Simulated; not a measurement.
Program: an electronic-structure code.

input.yaml

```yaml
crystal:
  lattice:
    - [7.1, 0.0, 0.0]
    - [-3.55, 6.14878, 0.0]
    - [0.0, 0.0, 15.15]
  atoms:
    - { symbol: Mo, position: [-0.00720885, -0.01290461, 0.17224316] }
    - { symbol: Te, position: [0.32743075, 0.15154347, 0.29083939] }
    - { symbol: Te, position: [0.32611879, 0.15219641, 0.05278635] }
    - { symbol: Mo, position: [-0.00719237, 0.48411973, 0.17224096] }
    - { symbol: Te, position: [0.32739095, 0.65424891, 0.29086032] }
    - { symbol: Te, position: [0.32606478, 0.65226837, 0.05276716] }
    - { symbol: Mo, position: [0.49841085, -0.01165278, 0.168376], spin: -0.23 }
    - { symbol: Te, position: [0.82772055, 0.15308334, 0.29228578] }
    - { symbol: Te, position: [0.83037162, 0.15440758, 0.05173203] }
    - { symbol: Mo, position: [0.49210612, 0.48528086, 0.17217189] }
    - { symbol: Te, position: [0.82610495, 0.65224924, 0.29084167] }
    - { symbol: Te, position: [0.82657382, 0.65248511, 0.05349952] }
    - { symbol: Cu, position: [0.16111184, 0.31982677, 0.39678157], spin: -0.05 }
magnetization:
  spin_polarized: true
basis:
  ecutwfc: 420.0
kpoints:
  mp_grid: { grid: [2, 2, 1] }
hamiltonian:
  xc: pbe
  dispersion: d3bj
scf:
  occupations: { method: gaussian, width: 0.02 }
  lower_state_search: "off"
  max_iter: 70
neb:
  images: 3
  f_tol: 0.05
  initial_path: linear
  max_iterations: 8
  final_atoms:
    - { symbol: Mo, position: [-0.00158915, -0.01165278, 0.168376] }
    - { symbol: Te, position: [0.32772055, 0.15308334, 0.29228578] }
    - { symbol: Te, position: [0.33037162, 0.15440758, 0.05173203] }
    - { symbol: Mo, position: [-0.00789388, 0.48528086, 0.17217189] }
    - { symbol: Te, position: [0.32610495, 0.65224924, 0.29084167] }
    - { symbol: Te, position: [0.32657382, 0.65248511, 0.05349952] }
    - { symbol: Mo, position: [0.49279115, -0.01290461, 0.17224316] }
    - { symbol: Te, position: [0.82743075, 0.15154347, 0.29083939] }
    - { symbol: Te, position: [0.82611879, 0.15219641, 0.05278635] }
    - { symbol: Mo, position: [0.49280763, 0.48411973, 0.17224096] }
    - { symbol: Te, position: [0.82739095, 0.65424891, 0.29086032] }
    - { symbol: Te, position: [0.82606478, 0.65226837, 0.05276716] }
    - { symbol: Cu, position: [0.66111184, 0.31982677, 0.39678157] }
  order_check: true
  optimiser: quickmin
```

Run as:

```bash
$ dft run input.yaml --threads 4 --pin off --max-ram 10240MiB --backend cpu --events-out ev --progress --plain --runs-dir out
```

**Question.** What happens when this is run?

**Answer.** The input was rejected before any iteration.

```
Error: YAML parse error: error: line 53 column 14: unknown variant `quickmin`, expected one of quadratic_models, fire, lbfgs
  --> <input>:53:14
   |
51 |     - { symbol: Cu, position: [0.66111184, 0.31982677, 0.39678157] }
52 |   order_check: true
53 |   optimiser: quickmin
   |              ^ unknown variant `quickmin`, expected one of quadratic_models, fire, lbfgs
54 | checkpoint: { write: ck, compress: false, write_wavefunctions: false, write_ev…
```

The PBE-D3(BJ) path search behind this (13 atoms in its input) lasted 0.03 s of wall time on 4 threads of Intel Xeon Platinum 8488C (Sapphire Rapids). The host was shared with other jobs. The program was a development build.
